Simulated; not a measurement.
One change: `[CH3][Al]([CH3])[CH2]Cl` becomes `[CH3][Al]([AlH2])[CH2]Cl`.

PBE0-D4/def2-TZVP geometries, multiplicity 1. Each molecule was computed in one conformer, which needn't be the lowest. `[CH3][Al]([CH3])[CH2]Cl` holds a close contact that its SMILES doesn't draw: Cl···Al 2.50 Å. `[CH3][Al]([AlH2])[CH2]Cl` holds a close contact that its SMILES doesn't draw: Cl···Al 2.50 Å.

```json
{"property": "HOMO–LUMO gap (PBE/def2-TZVPP) / eV", "`[CH3][Al]([CH3])[CH2]Cl`": "5.11"}
{"property": "LUMO energy (PBE/def2-TZVPP) / eV", "`[CH3][Al]([CH3])[CH2]Cl`": "-1.22"}
{"property": "HOMO–LUMO gap (PBE0/def2-TZVPP) / eV", "`[CH3][Al]([CH3])[CH2]Cl`": "7.35"}
{"property": "LUMO energy (PBE0/def2-TZVPP) / eV", "`[CH3][Al]([CH3])[CH2]Cl`": "-0.27"}
{"property": "HOMO energy (PBE0/def2-TZVPP) / eV", "`[CH3][Al]([CH3])[CH2]Cl`": "-7.62"}
{"property": "HOMO–LUMO gap (ωB97M-V/def2-TZVPP) / eV", "`[CH3][Al]([CH3])[CH2]Cl`": "11.17"}
```

Task: Give the same properties after the change, and the shifts. (Best estimate.)

Result: Computed: 
```json
{"property": "HOMO–LUMO gap (PBE/def2-TZVPP) / eV", "`[CH3][Al]([AlH2])[CH2]Cl`": "2.69", "shift": "-2.42"}
{"property": "LUMO energy (PBE/def2-TZVPP) / eV", "`[CH3][Al]([AlH2])[CH2]Cl`": "-2.90", "shift": "-1.68"}
{"property": "HOMO–LUMO gap (PBE0/def2-TZVPP) / eV", "`[CH3][Al]([AlH2])[CH2]Cl`": "4.45", "shift": "-2.90"}
{"property": "LUMO energy (PBE0/def2-TZVPP) / eV", "`[CH3][Al]([AlH2])[CH2]Cl`": "-2.17", "shift": "-1.90"}
{"property": "HOMO energy (PBE0/def2-TZVPP) / eV", "`[CH3][Al]([AlH2])[CH2]Cl`": "-6.62", "shift": "1.00"}
{"property": "HOMO–LUMO gap (ωB97M-V/def2-TZVPP) / eV", "`[CH3][Al]([AlH2])[CH2]Cl`": "8.02", "shift": "-3.15"}
```

With PBE0 the HOMO rises by 1.00 eV and the LUMO falls by 1.90 eV, so the gap narrows by about 2.90 eV. PBE moves the HOMO by 0.74 eV and ωB97M-V by 1.32 eV.

Positive LUMOs are unbound, so they and the gaps depend on the basis.

Wall times of runs on species here (12 to 13 atoms): PBE0-D4/def2-TZVPP single point (2 runs), 3.3 to 7 s each; wB97M-V/def2-TZVPP single point (2 runs), 12 to 26 s each; PBE0-D4/def2-TZVP relaxation (2 runs), 39 s to 3.5 min each. They ran on 4 threads of Arm Neoverse N1 or Arm Neoverse V2. The hosts were shared, and the program was a development build.
